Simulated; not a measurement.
Consider the ligand exchange at the Si–N bond: `CN[SiH2]F` + `NC[SiH3]` → `F[SiH2]NC[SiH3]` + CH₃NH₂.

Isolated molecules relaxed with PBE0-D4/def2-TZVP; ΔE leaves out vibrations. CCSD(T)/CBS is the MP2 limit (def2-TZVPP, def2-QZVPP) plus CCSD(T) − MP2 in def2-TZVPP, frozen cores. Functionals use def2-TZVPP. B3LYP here is the variant with VWN-RPA as its local correlation; programs differ in this. One conformer a species, not always the lowest.

```
             level  ΔE (kJ/mol)
           ωB97M-V          5.5
               PBE          7.7
            r2SCAN          6.6
              PBE0          7.7
             B3LYP         10.3
CCSD(T)/def2-TZVPP          6.1
     HF/def2-QZVPP         12.1
      HF/CBS(def2)         12.1
```

Problem. What does CCSD(T)/CBS give? (Estimate.)

Solution. The calculation gave: +5.7 kJ/mol. The listed levels differ from it by -0.2, 2.0, 0.9, 2.0, 4.6, 0.4, 6.4, 6.4 kJ/mol.

Largest T1 diagnostic among the species: 0.011.

The D4 term adds −5.4 kJ/mol with B3LYP and −3.1 kJ/mol with PBE0; it sums over pairs of atoms, weighted by their polarisabilities, and B3LYP, whose exchange is more repulsive, gets the larger term. In def2-TZVPP, CCSD(T) changes the Hartree–Fock value by −6.0 kJ/mol (the triples alone add −0.9 kJ/mol) and MP2 changes it by −5.6 kJ/mol.

CCSD(T)/CBS has its own doubt, a few kJ/mol and more with outer-core shells, so smaller differences from it don't rank the levels.

Wall times of runs on species here (7 to 13 atoms): PBE0-D4/def2-TZVPP single point (4 runs), 1.1 to 3.2 s each on 2 to 4 threads; PBE0-D4/def2-TZVP vibrational analysis (3 runs), 25 s to 3.2 min each on 2 threads. They ran on various AMD EPYC, Arm Neoverse and Intel Xeon processors (where recorded). Some hosts were shared, so the times are rough. The program was a development build.
